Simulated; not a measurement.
## Redistribution: C2H4BrF + CBr2ClF → C2H4ClF + CBr3F

Species: C2H4BrF `CC(F)Br`, singlet; CBr2ClF (dibromochlorofluoromethane) `FC(Cl)(Br)Br`, singlet; C2H4ClF (1-chloro-1-fluoroethane) `CC(F)Cl`, singlet; CBr3F (tribromofluoromethane) `FC(Br)(Br)Br`, singlet. The partners trade Br for Cl; both sit on C, so the bond types are kept.

Shapes, held fixed at every level: PBE0-D4/def2-TZVP. Programs: an electronic-structure code. The zero-point and thermal change to 298 K, harmonic and unscaled (PBE0-D4/def2-TZVP), is +0.2 kJ/mol.

Q: Estimate ΔH(298 K) of this reaction.

A: The highest level, CCSD(T)/def2-TZVPP, gives ΔH(298 K) = +0.5 kJ/mol; the levels span +0.5 to +2.5. That is about zero within the method's error. The column of differences is taken from that level and isn't an error. No measured value is set beside it here. Relativity is left out for Br. Outer-core shells of Br are correlated, in sets that cover them unevenly.

```csv
level,kind,ΔH(298 K) (kJ/mol),less CCSD(T)/def2-TZVPP
SPW92/def2-TZVPP,LDA,+2.5,+2.0
r2SCAN-D4/def2-TZVPP,meta-GGA,+2.2,+1.7
B3LYP-D4/def2-TZVPP,global hybrid,+1.0,+0.5
BHLYP-D4/def2-TZVPP,global hybrid,+0.5,0.0
r2SCAN0-D4/def2-TZVPP,global hybrid,+2.1,+1.6
wB97X-V/def2-TZVPP,range-separated hybrid,+1.0,+0.5
MP2/def2-SVP,perturbation theory,+0.9,+0.4
CCSD(T)/def2-TZVPP,coupled cluster or CI,+0.5,0.0
```

Run times: 36 timed runs behind this (inputs of 5 to 8 atoms) took 0.85 s to 3.2 min of wall time each (median 5.8 s), on 2 to 4 threads of Arm Neoverse V2 (where recorded). Of these: BHLYP-D4/def2-TZVPP single point (4 runs), 2.4 to 3.7 s each; CCSD(T)/def2-TZVPP single point (4 runs), 43 s to 3.2 min each. This isn't a like-for-like benchmark. Some hosts were shared with other jobs. The program was a development build.
